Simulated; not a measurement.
Results of a calculation; reference values are marked as such.
Species: Lr67+. Configuration: [Kr] (the NIST ground configuration). Level of theory: scalar-relativistic Kohn-Sham, SCAN, spin-polarised, spherical densities, finite nucleus; meta-GGA in the generalised Kohn-Sham scheme; Fermi nuclear charge, rms radius 5.95 fm (estimated from 0.836 A^(1/3) + 0.57 fm) (a radial shooting solver on a logarithmic mesh with Libxc functionals).

Unscreened Slater integrals over Kohn-Sham orbitals (eV). They are taken over the spin-up orbitals.

integral    value
F0(4p,4p)  93.743
F2(4p,4p)  48.364
F0(4p,4s)  96.468
G1(4p,4s)  63.630
F0(4p,3d)  118.22
F2(4p,3d)  35.190
G1(4p,3d)  11.323
G3(4p,3d)  11.591
F0(4s,4s)  99.625
F0(4s,3d)  123.62
G2(4s,3d)  12.737
F0(3d,3d)  209.95
F2(3d,3d)  107.80
F4(3d,3d)  69.559

Cost: the calculation behind this took 0.2 s on one thread (processor not recorded).
